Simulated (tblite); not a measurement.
Species: C6H9FSSi.
Numbering: `[CH:1]#[C:2][C@@H:3]([CH3:4])[C@@H:5]1[S:6][CH2:7][Si@@H:8]1[F:9]` (hydrogens: H10 on C1; H11 on C3; H12, H13, H14 on C4; H15 on C5; H16, H17 on C7; H18 on Si8)

Structure used (GFN2-xTB), in Å, numbered top down from 1:
```
atom  x, y, z in Å
C1    -2.2092   -1.2410    1.3082
C2    -1.5896   -0.8643    0.3561
C3    -0.8425   -0.3610   -0.7824
C4    -1.7877    0.2548   -1.8155
C5     0.1744    0.6674   -0.2795
S6     1.3326    1.2337   -1.6140
C7     2.7191    0.4556   -0.6804
Si8    1.6109    0.0224    0.8053
F9     1.5502   -1.5695    1.0479
H10   -2.7537   -1.5994    2.1302
H11   -0.3028   -1.1981   -1.2418
H12   -2.4761   -0.4958   -2.1972
H13   -2.3655    1.0590   -1.3637
H14   -1.2103    0.6611   -2.6439
H15   -0.3571    1.5392    0.1042
H16    3.1256   -0.3810   -1.2450
H17    3.5090    1.1832   -0.5187
H18    1.8639    0.6403    2.0890
```

All values are computed: GFN2-xTB (tblite) harmonic vibrations without scaling, gas phase. Errors from tens to a few hundred cm⁻¹ against measured bands are possible. Modes of hydrogen on silicon can be 10 to 20 % off. One conformer, not necessarily the lowest.

Harmonic wavenumbers (cm⁻¹): 37.7, 56.1, 83.2, 124.2, 180.6, 188.4, 203.5, 235.7, 272.9, 329.6, 393.4, 425.8, 477.8, 541.5, 605.8, 651.9, 663.7, 696.4, 718.2, 723.6, 740.5, 747.7, 847.9, 888.7, 972.3, 984.9, 1054.9, 1077.0, 1116.4, 1121.1, 1124.5, 1206.7, 1284.6, 1303.4, 1405.7, 1438.1, 1489.1, 1493.8, 2288.0, 2406.3, 2912.0, 2958.8, 2991.6, 3016.4, 3029.8, 3031.9, 3038.8, 3394.9.

A = 1521, B = 1066, C = 685.9 MHz; mass 160.018 u (most abundant isotopes); point group C1, symmetry number 1.

What is the zero-point energy?

Half the sum of the wavenumbers: 28488 cm⁻¹ = 340.79 kJ/mol.

What is S at 298.15 K and 1 bar for an ideal gas of classical rigid rotors and harmonic oscillators?

Translation 172.15, rotation 125.72, vibration 145.76: S = 443.6 J/(mol K).

And Cp and H(298.15 K) − H(0)?

Cp = 178.87 J/(mol K), of which vibrations give 145.62 (their classical limit is 48 R = 399.1); H(298.15 K) − H(0) = 32.43 kJ/mol without the zero-point energy, 22.51 from vibrations.

What must be added to the electronic energy to get the Gibbs energy at 298.15 K and 1 bar?

ZPE + [H(298.15 K) − H(0)] − T·S = 340.79 + 32.43 − 132.27 = 240.95 kJ/mol.

How do the functions run with temperature in this model?

```
T (K)  S (J/(mol K))  Cp (J/(mol K))  H − H(0) (kJ/mol)  G − H(0) (kJ/mol)  ln q(vib)
  100          306.5            87.2               5.93             -24.72       2.28
  200          381.6           134.4              17.03             -59.29       5.42
  300          444.7           179.7              32.76            -100.66       8.50
  500          554.2           249.5              76.20            -200.88      14.43
  800          686.2           311.1             161.19            -387.76      22.52
 1000          758.6           337.6             226.21            -532.41      27.37
```

q(vib) and H(0) count from the zero-point level.

Hindered rotation and anharmonicity are outside this model. Other conformers, if any are populated, would add a mixing term that is left out. The structure is chiral; the term R ln 2 for an equal mix with its mirror image is left out.

The run took 1.4 s on one thread, Arm Neoverse N1 (aarch64), on a shared host. This covers the Hessian and the dipole derivatives.
